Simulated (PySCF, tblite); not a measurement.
Isomers of C4H9ClO2Si2. All values are computed: GFN2-xTB (tblite) harmonic vibrations without scaling, gas phase. Errors from tens to a few hundred cm⁻¹ against measured bands are possible. Modes of hydrogen on silicon can be 10 to 20 % off. One conformer each.

Electronic energies: PBE0/pcSseg-1 single points on the GFN2-xTB geometries (PySCF, gas phase).

| SMILES | electronic energy, lowest = 0 (kcal/mol) |
| --- | --- |
| [SiH3]OCOC1=C([SiH2]Cl)C1 | 109.1 |
| O=CO[C@@H]1[SiH2][SiH2]C[C@H]1Cl | 88.9 |
| O=CO[C@@H]1[SiH2][SiH2]C[C@@H]1Cl | 88.2 |
| O=C1CC[Si@@](Cl)(O[SiH3])C1 | 0.0 |
| CO[SiH2]/C=C(/C=O)[SiH2]Cl | 68.5 |
| CC(=O)[C@@H]1C[SiH2]O[Si@H]1Cl | 2.4 |

Q: How do GFN2-xTB zero-point energies change the relative energies?

A: 
| SMILES | ZPE (kcal/mol) | of it from modes above 1550 cm⁻¹ | electronic (kcal/mol) | with ZPE, lowest = 0 (kcal/mol) | lowest mode (cm⁻¹) | rings |
| --- | --- | --- | --- | --- | --- | --- |
| O=C1CC[Si@@](Cl)(O[SiH3])C1 | 76.3 | 38.1 | 0.0 | 0.0 | 8 | 1 |
| CC(=O)[C@@H]1C[SiH2]O[Si@H]1Cl | 77.2 | 38.3 | 2.4 | 3.2 | 53 | 1 |
| CO[SiH2]/C=C(/C=O)[SiH2]Cl | 72.8 | 38.7 | 68.5 | 65.0 | 37 | 0 |
| O=CO[C@@H]1[SiH2][SiH2]C[C@@H]1Cl | 74.5 | 36.2 | 88.2 | 86.3 | 36 | 1 |
| O=CO[C@@H]1[SiH2][SiH2]C[C@H]1Cl | 75.0 | 36.3 | 88.9 | 87.6 | 50 | 1 |
| [SiH3]OCOC1=C([SiH2]Cl)C1 | 72.4 | 35.9 | 109.1 | 105.2 | 7i | 1 |

The zero-point energies span 4.8 kcal/mol, from `[SiH3]OCOC1=C([SiH2]Cl)C1` to `CC(=O)[C@@H]1C[SiH2]O[Si@H]1Cl`. Slightly imaginary modes are left out of the zero-point energy: `[SiH3]OCOC1=C([SiH2]Cl)C1` 6.8i cm⁻¹. The order is unchanged.

Q: And how do the electronic energies of GFN2-xTB itself compare?

A: `O=C1CC[Si@@](Cl)(O[SiH3])C1` 0.0; `CC(=O)[C@@H]1C[SiH2]O[Si@H]1Cl` 0.3; `CO[SiH2]/C=C(/C=O)[SiH2]Cl` 65.0; `O=CO[C@@H]1[SiH2][SiH2]C[C@@H]1Cl` 96.0; `O=CO[C@@H]1[SiH2][SiH2]C[C@H]1Cl` 94.2; `[SiH3]OCOC1=C([SiH2]Cl)C1` 73.4 kcal/mol, lowest = 0. Against the energies above, taken from the same isomer `O=C1CC[Si@@](Cl)(O[SiH3])C1`, the largest difference is 35.7 kcal/mol.

Q: What do entropy and thermal enthalpy add at 298.15 K and 1 bar (rigid rotor, harmonic oscillator, one conformer each)?

A: 
```csv
SMILES,point group,symmetry number,S (cal/(mol K)),H − H(0) (kcal/mol),ZPE + H − H(0) − TS (kcal/mol)
CC(=O)[C@@H]1C[SiH2]O[Si@H]1Cl,C1,1,105.9,7.76,53.4
CO[SiH2]/C=C(/C=O)[SiH2]Cl,C1,1,118.0,8.99,46.6
O=CO[C@@H]1[SiH2][SiH2]C[C@@H]1Cl,C1,1,105.3,7.68,50.8
O=CO[C@@H]1[SiH2][SiH2]C[C@H]1Cl,C1,1,103.3,7.53,51.7
```

Not tabulated: `O=C1CC[Si@@](Cl)(O[SiH3])C1` (lowest mode only 8 cm⁻¹); `[SiH3]OCOC1=C([SiH2]Cl)C1` (lowest mode only 7i cm⁻¹).

Wall-clock times with 18 atoms in the input: PBE0/pcSseg-1 NMR shielding in PySCF (6 runs), 52 to 78 s each. They ran on one thread of Arm Neoverse N1 or Arm Neoverse V1. Each time covers all that its run computed. The hosts were shared with other jobs, which can slow a run.
